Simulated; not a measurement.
Species: Os2+. Configuration: [Xe] 4f14 5d5 5f1 (not the ground configuration).

Method: Dirac Kohn-Sham, PBE, spin-unpolarised, spherical densities, finite nucleus; open shells fill j = l - 1/2 first; Fermi nuclear charge, rms radius 5.4126 fm; computed with a radial shooting solver on a logarithmic mesh with Libxc functionals.

Energy parts (eV):
total: -470130.40
kinetic: 533379.81
electron-nucleus: -1175968.86
Hartree: 181711.77
exchange-correlation: -9253.12

Orbitals (lengths in bohr, moments of r in powers of bohr; <r^-3> diverges for s and p1/2):
\begin{tabular}{lrrrrr}
orbital & occ. & eigenvalue (eV) & <r^-3> & <r^2> & small-component weight \\ \hline
1s1/2 & 2 & -73760.09 & - & 0.0004336 & 8.26e-02 \\
2s1/2 & 2 & -12857.75 & - & 0.006586 & 1.88e-02 \\
2p1/2 & 2 & -12314.07 & - & 0.004685 & 1.89e-02 \\
2p3/2 & 4 & -10782.92 & 17910 & 0.005880 & 1.69e-02 \\
3s1/2 & 2 & -3010.848 & - & 0.04290 & 6.22e-03 \\
3p1/2 & 2 & -2766.998 & - & 0.03926 & 6.17e-03 \\
3p3/2 & 4 & -2433.098 & 4098 & 0.04577 & 5.61e-03 \\
3d3/2 & 4 & -2023.640 & 711.4 & 0.03533 & 5.50e-03 \\
3d5/2 & 6 & -1951.309 & 599.2 & 0.03711 & 5.34e-03 \\
4s1/2 & 2 & -654.7395 & - & 0.2106 & 2.07e-03 \\
4p1/2 & 2 & -552.2850 & - & 0.2163 & 1.98e-03 \\
4p3/2 & 4 & -473.8596 & 963.8 & 0.2505 & 1.77e-03 \\
4d3/2 & 4 & -305.5226 & 148.0 & 0.2696 & 1.57e-03 \\
4d5/2 & 6 & -290.9943 & 122.0 & 0.2822 & 1.51e-03 \\
4f5/2 & 6 & -77.9772 & 23.62 & 0.3756 & 1.12e-03 \\
4f7/2 & 8 & -75.1699 & 22.48 & 0.3870 & 1.10e-03 \\
5s1/2 & 2 & -115.7227 & - & 1.134 & 4.89e-04 \\
5p1/2 & 2 & -84.0336 & - & 1.353 & 4.11e-04 \\
5p3/2 & 4 & -71.6686 & 149.5 & 1.601 & 3.52e-04 \\
5d3/2 & 4 & -29.7335 & 13.13 & 2.954 & 1.95e-04 \\
5d5/2 & 1 & -28.4790 & 10.59 & 3.131 & 1.84e-04 \\
5f5/2 & 1 & -6.3594 & 0.07737 & 32.04 & 1.31e-05 \\
5f7/2 & 0 & -6.3518 & 0.07642 & 32.17 & 1.31e-05 \\
6s1/2 & 0 & -24.8644 & - & 7.051 & 8.74e-05 \\
6p1/2 & 0 & -18.0701 & - & 9.891 & 6.30e-05 \\
6p3/2 & 0 & -16.5239 & 18.95 & 11.54 & 5.49e-05 \\
6d3/2 & 0 & -9.1643 & 1.434 & 25.86 & 2.70e-05 \\
6d5/2 & 0 & -9.0245 & 1.206 & 26.70 & 2.65e-05 \\
\end{tabular}

The highest occupied level is 5f5/2 at -6.359 eV. The configuration is held as typed, so some empty levels lie below it. Summed over all electrons, <r^2> = 69.10 bohr^2, which gives a Langevin (diamagnetic) susceptibility term of -54.7 x 10^-6 cm^3/mol.

Timing: the run behind this took 0.19 s (wall time) on one thread (processor not recorded).
